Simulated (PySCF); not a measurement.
Gas-phase reaction: 2 CHF3 ⇌ CH2FCF3 + 2 F

Method: PySCF energies (xtb for GFN2) plus ideal-gas RRHO corrections (1 bar). † marks an energy on the PBE0/def2-TZVP geometry and frequencies; other levels use their own. 6-31G* has spherical d functions here. Open shells (unrestricted): F (multiplicity 2); the rest are closed-shell singlets. GFN2 has no spin-polarisation term. Spin-orbit splitting is ignored; it lowers the true energy and changes the entropy of F. B3LYP is the form with VWN-RPA correlation.

HF/def2-TZVP† gives ΔH°(298 K) = 403 kJ.

Task: What do LDA/def2-TZVP†, GFN2-xTB, B3LYP/6-31G* give?

Result: LDA/def2-TZVP†: 820 kJ; GFN2-xTB: 587 kJ; B3LYP/6-31G*: 648 kJ. For scale, ΔH°(298 K) is 403 kJ at this level, 644 kJ at ωB97M-V/def2-TZVP†, and runs from 397 to 820 kJ over the 20 levels computed.
